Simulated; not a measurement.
Reactions of `[OH][Ge]([OH])([SiH3])[GeH3]`.

Computed with an electronic-structure code on PBE0-D4/def2-TZVP structures; ΔE is electronic, products minus reactants. CBS: MP2 limit from def2 TZ/QZ plus the TZ coupled-cluster correction, frozen cores. This one scheme is used for every species. Double bonds are as drawn, so ΔE can hold a change between cis and trans. DFT in def2-TZVPP. Elements past krypton have def2 core potentials. For Br, Ge, In outer-core shells are correlated without core-valence functions, which leaves a few kJ/mol of doubt a bond. Scalar relativity is left out up to krypton. Each species was taken in one conformer, which may not be the lowest.

| reaction | CCSD(T)/CBS(def2) (eV) |
| --- | --- |
| `[OH][Ge]([OH])([SiH3])[GeH3]` + `FC(F)[SiH3]` → `FC(F)[SiH2][SiH3]` + `[OH][GeH]([OH])[GeH3]` | ? |
| `[OH][Ge]([OH])([SiH3])[GeH3]` + `C=CCCl` → `[OH][Ge]([OH])([SiH3])[Cl]` + `C=C[CH2][GeH3]` | -1.22 |
| `[OH][Ge]([OH])([SiH3])[GeH3]` + ethane → `C[SiH3]` + `[CH3][Ge]([OH])([OH])[GeH3]` | -0.34 |
| `[OH][Ge]([OH])([SiH3])[GeH3]` + H₂ → `[OH][GeH]([OH])[SiH3]` + GeH₄ | 0.15 |
| `[OH][Ge]([OH])([SiH3])[GeH3]` + `C/C(Cl)=C/F` → `C/[C]([GeH3])=C\F` + `[OH][Ge]([OH])([SiH3])[Cl]` | -1.27 |
| `[OH][Ge]([OH])([SiH3])[GeH3]` + `C[NH][InH2]` → `C[N]([GeH3])[InH2]` + `[OH][GeH]([OH])[SiH3]` | 0.21 |
| `[OH][Ge]([OH])([SiH3])[GeH3]` + `CO[SiH](O)Br` → `CO[SiH](Br)O[SiH3]` + `[OH][GeH]([OH])[GeH3]` | -0.91 |
| `[OH][Ge]([OH])([SiH3])[GeH3]` + `COCS` → `COCS[SiH3]` + `[OH][GeH]([OH])[GeH3]` | ? |
| `[OH][Ge]([OH])([SiH3])[GeH3]` + `[BH2][AlH][O][SiH3]` → `[BH2][Al]([SiH3])[O][SiH3]` + `[OH][GeH]([OH])[GeH3]` | ? |
| `[OH][Ge]([OH])([SiH3])[GeH3]` + `CO[SiH]` → `[SiH]O[SiH3]` + `[CH3][Ge]([OH])([OH])[GeH3]` | -1.82 |

Task: Fill in the missing values. (Estimate.)

Result: the program gave: `[OH][Ge]([OH])([SiH3])[GeH3]` + `FC(F)[SiH3]` → `FC(F)[SiH2][SiH3]` + `[OH][GeH]([OH])[GeH3]`: +0.13 eV; `[OH][Ge]([OH])([SiH3])[GeH3]` + `COCS` → `COCS[SiH3]` + `[OH][GeH]([OH])[GeH3]`: -0.42 eV; `[OH][Ge]([OH])([SiH3])[GeH3]` + `[BH2][AlH][O][SiH3]` → `[BH2][Al]([SiH3])[O][SiH3]` + `[OH][GeH]([OH])[GeH3]`: +0.09 eV.

Largest T1 diagnostic: 0.016, for `C[NH][InH2]`.

Wall times of runs on species here (2 to 13 atoms): PBE0-D4/def2-TZVPP single point (25 runs), 0.05 to 13 s each on 2 to 4 threads, plus one NVIDIA H100 GPU for 4 of the runs; PBE0-D4/def2-TZVP vibrational analysis (14 runs), 0.15 s to 3.6 min each on 2 to 4 threads, plus one NVIDIA H100 GPU for one of the runs. They ran on various AMD EPYC, Arm Neoverse and Intel Xeon processors (where recorded). Some hosts and some GPUs were shared with other jobs. The program was a development build.
